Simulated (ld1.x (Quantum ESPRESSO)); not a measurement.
einsteinium (Es) TM: all-electron and pseudo phase curves

- Element: einsteinium (Es)
- Generator: ld1.x (Quantum ESPRESSO) 7.5
- Type: norm-conserving Troullier–Martins (Kleinman–Bylander form)
- Functional: PBE
- Relativity: scalar-relativistic
- Frozen core: [Xe] 4f14 5d10 5f10
- Valence charge: 11
- Reference configuration: 6s2 6p6 6d1 7s0 7p0 (charge +2)
- Partial waves: 6p (bound): rc 2.35 bohr; 6d (bound): rc 2.95 bohr; 6s (bound): rc 1.55 bohr
- Local potential: the s channel
- Core correction: Bessel-smoothed model core inside 1.00 bohr

The phase is arctan(r·u′/u) with u = r·R(r), unwrapped; energies in Ry, scanned from -8 to 5 Ry. A pole is an energy at which the radial function vanishes at the test radius. The pseudo phase is shifted by a multiple of π to meet the all-electron one at the reference energy, and phase errors are pseudo minus all-electron; the curves can meet again beyond the range given. Levels narrower than the energy grid can be missing from the lists of poles.

**Question.** For each channel, where are the poles, and over which energies does the pseudopotential scatter like the atom?

**Answer.**

```tsv
channel	radius (bohr)	reference energy (Ry)	poles, all-electron	poles, pseudo	unbroken range about the reference energy with phases within 0.05 rad	phase error 1 Ry above the reference energy (rad)
s	3.19	-5.63	-5.60, 0.28	-5.60, 0.14	below -1.6	-0.000
p	3.19	-3.09	-3.01, 1.94	-3.01, 1.65	below -0.8	-0.002
d	3.19	-1.07	-0.52, 4.39	-0.52, 3.97	below 1.0	-0.003
```

Phases in the s channel:

| E (Ry) | all-electron | pseudo |
| --- | --- | --- |
| -8.00 | 1.445 | 1.445 |
| -7.76 | 1.442 | 1.442 |
| -7.52 | 1.440 | 1.440 |
| -7.28 | 1.437 | 1.437 |
| -7.04 | 1.433 | 1.433 |
| -6.80 | 1.430 | 1.430 |
| -6.56 | 1.426 | 1.426 |
| -6.32 | 1.421 | 1.421 |
| -6.08 | 1.415 | 1.415 |
| -5.84 | 1.404 | 1.404 |
| -5.60 | -1.666 | -1.666 |
| -5.36 | -1.726 | -1.726 |
| -5.12 | -1.736 | -1.736 |
| -4.88 | -1.744 | -1.744 |
| -4.64 | -1.752 | -1.752 |
| -4.40 | -1.761 | -1.761 |
| -4.16 | -1.770 | -1.771 |
| -3.92 | -1.782 | -1.782 |
| -3.68 | -1.795 | -1.795 |
| -3.44 | -1.810 | -1.811 |
| -3.20 | -1.830 | -1.830 |
| -2.96 | -1.854 | -1.855 |
| -2.72 | -1.886 | -1.887 |
| -2.48 | -1.929 | -1.932 |
| -2.24 | -1.993 | -1.998 |
| -2.00 | -2.096 | -2.107 |
| -1.76 | -2.287 | -2.315 |
| -1.52 | -2.703 | -2.784 |
| -1.28 | -3.487 | -3.613 |
| -1.04 | -4.097 | -4.172 |
| -0.80 | -4.375 | -4.418 |
| -0.56 | -4.514 | -4.544 |
| -0.32 | -4.596 | -4.621 |
| -0.08 | -4.653 | -4.675 |
| 0.16 | -4.694 | -4.715 |
| 0.40 | -4.728 | -4.750 |
| 0.64 | -4.758 | -4.781 |
| 0.88 | -4.785 | -4.811 |
| 1.12 | -4.812 | -4.843 |
| 1.36 | -4.840 | -4.878 |
| 1.60 | -4.871 | -4.922 |
| 1.84 | -4.908 | -4.981 |
| 2.08 | -4.956 | -5.067 |
| 2.32 | -5.021 | -5.213 |
| 2.56 | -5.121 | -5.512 |
| 2.80 | -5.294 | -6.177 |
| 3.04 | -5.648 | -6.954 |
| 3.28 | -6.338 | -7.338 |
| 3.52 | -7.003 | -7.514 |
| 3.76 | -7.335 | -7.612 |
| 4.00 | -7.498 | -7.673 |
| 4.24 | -7.592 | -7.716 |
| 4.48 | -7.653 | -7.748 |
| 4.72 | -7.696 | -7.774 |
| 4.96 | -7.727 | -7.795 |

Run time: the calculation behind this needed 2 s on one thread (processor not recorded).
